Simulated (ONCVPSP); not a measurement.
## An odd input for ONCVPSP 4.0.1 (uranium)

Command:

```bash
oncvpspr.x < U.dat > U.out
```

Input:

```
# ATOM AND REFERENCE CONFIGURATION
# atsym  z   nc   nv     iexc    psfile
  U 92.00   13    5  -001012      upf
#
#   n    l    f
    1    0    2.00
    2    0    2.00
    2    1    6.00
    3    0    2.00
    3    1    6.00
    3    2   10.00
    4    0    2.00
    4    1    6.00
    4    2   10.00
    4    3   14.00
    5    0    2.00
    5    1    6.00
    5    2   10.00
    5    3    3.00
    6    0    2.00
    6    1    6.00
    6    2    1.00
    7    0    2.00
#
# PSEUDOPOTENTIAL AND OPTIMIZATION
# lmax
    3
#
#   l,   rc,      ep,       ncon, nbas, qcut
    0    2.20    0.00    4    9    5.10
    1    3.05    0.00    3    6    4.70
    2    3.60    0.00    4   14    5.20
    3    1.45    0.00    4    9   13.50
#
# LOCAL POTENTIAL
# lloc, lpopt,  rc(5),   dvloc0
    4    3    1.40    2.00
#
# VANDERBILT-KLEINMAN-BYLANDER PROJECTORs
# l, nproj, debl
    0    2    0.60
    1    2    0.40
    2    2    1.00
    3    2    1.90
#
# MODEL CORE CHARGE
# icmod, fcfact, rcfact
    0    0.00    0.00
#
# LOG DERIVATIVE ANALYSIS
# epsh1, epsh2, depsh
   -3.00    5.00    0.02
#
# OUTPUT GRID
# rlmax, drl
    6.00    0.01
#
# TEST CONFIGURATIONS
# ncnf
    4
# nvcnf
#   n    l    f
    5
    5    3    3.00
    6    0    2.00
    6    1    6.00
    6    2    1.00
    7    0    1.00
#
    5
    5    3    3.00
    6    0    2.00
    6    1    6.00
    6    2    1.00
    7    0    0.00
#
    5
    5    3    3.00
    6    0    2.00
    6    1    6.00
    6    2    0.00
    7    0    0.00
#
    5
    5    3    2.00
    6    0    2.00
    6    1    6.00
    6    2    0.00
    7    0    0.00
#
```

This is an input that runs to its end, with one change: nbas of l = 2 set to 14. The unchanged file is no sound one. Note: no bound ghost flagged; GHOST(+) flagged for s at 48.6 eV, p3/2 at 69.2 eV.

Question: How does the run end?

Answer: The program refuses the input: "test_data: must have ncon+3 <= nbas <= ncon+5, l= 2".

```
ONCVPSP  (Optimized Norm-Conservinng Vanderbilt PSeudopotential)
relativistic version 4.0.1

test_data: must have ncon+3 <= nbas <= ncon+5, l=   2
 for nproj=2
ERROR: test_data found   1 ERROR; stopping
```
